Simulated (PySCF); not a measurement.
PySCF input:

```python
from pyscf import gto, scf, dft

mol = gto.M(
    atom='''
    C    -0.47162423    0.09897286    0.04953549
    N     0.72987879   -0.15316896   -0.07666040
    H    -1.32838249   -0.67059574    0.14103533
    H    -0.95102367    1.14894128    0.09837455
    ''',
    basis='def2-tzvpd',
    charge=-1,
    spin=0,
    verbose=4,
)

mf = dft.RKS(mol, xc='pw6b95').density_fit(auxbasis='def2-universal-jkfit')
mf.grids.level = 3
mf.conv_tol = 1e-9
mf.max_cycle = 100
mf.max_memory = 1500
mf.kernel()
if not mf.converged:
    mf = mf.newton()
    mf.kernel(mf.make_rdm1())
mf.analyze()
```

Task: What final total energy does it print?

Result: -94.14422 Eh (PW6B95/def2-TZVPD).
